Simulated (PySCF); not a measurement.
**MoSeF4: computed shieldings and shifts**

MoSeF4, F4MoSe, point group C4v.

Geometry:
| atom | x (Å) | y (Å) | z (Å) |
| --- | --- | --- | --- |
| Mo1 | 0.000 | 0.000 | -0.047 |
| Se2 | 0.003 | -0.010 | 2.153 |
| F3 | 1.771 | 0.007 | -0.530 |
| F4 | -0.005 | 1.774 | -0.519 |
| F5 | -1.772 | -0.002 | -0.524 |
| F6 | 0.004 | -1.769 | -0.534 |

GIAO calculations in PySCF 2.14 on the PBE0-D3(BJ)/def2-SVP structure: isolated species, scalar relativity only through the core potential, equivalent atoms averaged; basis pcSseg-1 (def2-TZVP on Mo).

Question: Give the isotropic shieldings (ppm) with B3LYP, PBE0.

Answer: 
```
             atoms            environment  B3LYP   PBE0
               Se2  selenium bonded to Mo  -1267  -1247
       F3/F4/F5/F6  fluorine bonded to Mo  -69.5  -61.2
HOMO–LUMO gap (eV)                      –   4.21   4.65
```

Question: And the chemical shifts, against references computed in the same way?

Answer: 
```tsv
atoms	nucleus, reference	B3LYP	PBE0
Se2	77Se, Me2Se	2947	3017
F3/F4/F5/F6	19F, CFCl3	241.4	238.4
```

Question: Which part of the shielding of Se2 depends on the functional?

Answer: Diamagnetic: B3LYP 2999, PBE0 2998 ppm; paramagnetic: B3LYP -4265, PBE0 -4245 ppm. The diamagnetic part, set mainly by inner electrons, hardly moves; the paramagnetic part goes with low-lying magnetically allowed excitations and carries the spread.

Mo is described by an effective core potential, so it has no shielding of its own here; spin–orbit effects on the atoms bonded to it, which can be large, are absent, and the values of these neighbours are rough. Relativistic effects, spin–orbit coupling among them, are left out; they matter for Se and for the light atoms bonded to it. Unscaled 19F shifts against computed CFCl3 carry errors that often reach 10 to 50 ppm.

Wall time of the runs with 6 atoms in the input: B3LYP/pcSseg-1 Mo:def2-TZVP NMR shielding, 9.9 s; PBE0/pcSseg-1 Mo:def2-TZVP NMR shielding, 10 s. They ran on one thread (processor not recorded). Each time covers all that its run computed.
